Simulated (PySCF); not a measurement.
Electron correlation in Db(93+) (dubnium, charge +93)

Starting occupation: [Ne] 3s2. Calculation: PySCF 2.14, in an even-tempered Gaussian basis (16 s from 16 bohr⁻², ratio 2.6; 15 p from 20 bohr⁻², ratio 2.6; 6 d from 21 bohr⁻², ratio 2.8; 4 f from 280 bohr⁻², ratio 2.8); X2C-1e with screened-nucleus spin-orbit coupling, Gaussian nucleus. Frozen: 1s2; 10 electrons correlated; the 48 highest virtual spinors left out.

MP2 pair energies summed by pair of shells (mhartree):

```csv
pair,energy,share (%)
3s1/2-3s1/2,-122.73,21.3
2p1/2-2p3/2,-115.32,20.0
2p3/2-2p3/2,-106.79,18.6
2p3/2-3s1/2,-62.33,10.8
2p3/2-2s1/2,-51.25,8.9
2p1/2-2s1/2,-34.29,6.0
2p1/2-2p1/2,-30.29,5.3
2p1/2-3s1/2,-23.62,4.1
2s1/2-2s1/2,-16.13,2.8
2s1/2-3s1/2,-12.69,2.2
```

Total MP2 correlation energy: -575.43 mhartree.

The virtual space was cut to 54 spinors, which keep -489.55 of the -575.43 mhartree of MP2 correlation.

```tsv
level	correlation energy (mhartree)
CCSD	-530.70
(T)	-0.53
CCSD(T)	-531.23
```

Diagnostics: T1 = 4.4e-05, largest double amplitude 0.073.

Cost of the coupled-cluster step: about 30 core-seconds, for 10 occupied and 54 virtual spinors.

The coupled-cluster values are those of the cut space; adding the MP2 remainder, -85.88 mhartree, estimates the full space.

At this charge the one-electron X2C treatment keeps the bare 1/r₁₂, with no two-electron picture change or Breit term. The effect here is smaller than on the frozen 1s shell.
